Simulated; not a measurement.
Species: Np70+. Configuration: [Ar] 3d5 (the NIST ground configuration). Calculated with a radial shooting solver on a logarithmic mesh with Libxc functionals: Dirac Kohn-Sham, BLYP, spin-unpolarised, spherical densities, finite nucleus; open shells fill j = l - 1/2 first; Fermi nuclear charge, rms radius 5.7436 fm.

Unscreened Slater integrals over Kohn-Sham orbitals (eV). Large and small components are both included. Empty in this configuration: 4s1/2.

\begin{tabular}{lr}
integral & value \\ \hline
F0(3d5/2,3d5/2) & 189.43 \\
F2(3d5/2,3d5/2) & 98.168 \\
F4(3d5/2,3d5/2) & 63.566 \\
F0(3d5/2,3d3/2) & 192.92 \\
F2(3d5/2,3d3/2) & 99.157 \\
G2(3d5/2,3d3/2) & 95.925 \\
G4(3d5/2,3d3/2) & 62.063 \\
F0(3d5/2,3p3/2) & 175.21 \\
F2(3d5/2,3p3/2) & 83.342 \\
G1(3d5/2,3p3/2) & 86.027 \\
G3(3d5/2,3p3/2) & 58.256 \\
F0(3d5/2,3p1/2) & 186.98 \\
G3(3d5/2,3p1/2) & 67.013 \\
F0(3d5/2,4s1/2) & 112.24 \\
G2(3d5/2,4s1/2) & 11.121 \\
F0(3d3/2,3d3/2) & 196.71 \\
F2(3d3/2,3d3/2) & 100.49 \\
F0(3d3/2,3p3/2) & 177.95 \\
F2(3d3/2,3p3/2) & 82.821 \\
G1(3d3/2,3p3/2) & 83.244 \\
G3(3d3/2,3p3/2) & 56.325 \\
F0(3d3/2,3p1/2) & 190.41 \\
G1(3d3/2,3p1/2) & 103.86 \\
F0(3d3/2,4s1/2) & 113.11 \\
G2(3d3/2,4s1/2) & 10.928 \\
F0(3p3/2,3p3/2) & 167.21 \\
F2(3p3/2,3p3/2) & 82.587 \\
F0(3p3/2,3p1/2) & 176.63 \\
G2(3p3/2,3p1/2) & 81.267 \\
F0(3p3/2,4s1/2) & 109.79 \\
G1(3p3/2,4s1/2) & 11.805 \\
F0(3p1/2,3p1/2) & 188.75 \\
F0(3p1/2,4s1/2) & 112.68 \\
G1(3p1/2,4s1/2) & 11.858 \\
F0(4s1/2,4s1/2) & 90.227 \\
\end{tabular}

Cost: the calculation behind this took 0.08 s on one thread (processor not recorded).
